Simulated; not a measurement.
Basis-set extrapolation for C$_{3}$H$_{5}$FOSi (`C#C[SiH](F)OC`) (PBE0-D4/def2-TZVP geometry, frozen core). Multiplicity 1, RHF reference.

```csv
,def2-TZVPP,def2-QZVPP
HF,-579.948832,-579.971927
MP2 correlation,-1.069643,-1.153067
CCSD(T) correlation,-1.143478,not run
```

Energies in hartree. Use E(X) = E(∞) + A·exp(−7.88·√X) for Hartree–Fock and E(X) = E(∞) + B·X^(−2.97) for correlation, with X = 3 and 4, and add CCSD(T) minus MP2 of the smaller set to the MP2 limit.

Question: What is the CCSD(T) energy at the basis-set limit?

Answer: HF limit: -579.971927 + (-0.023095) × 0.13774 = -579.97511. MP2 limit: -1.153067 + (-0.083424) × 0.74074 = -1.21486. Higher-order term: -1.143478 − (-1.069643) = -0.07384. Total: -581.26381 hartree, 450.3 kJ/mol below CCSD(T)/def2-TZVPP.

Wall times of runs on this molecule (11 atoms): PBE0-D4/def2-TZVPP single point, 3.5 s; CCSD(T)/def2-TZVPP single point, 4.5 min. They ran on 4 threads of Arm Neoverse V1. The hosts were shared with other jobs. The program was a development build.
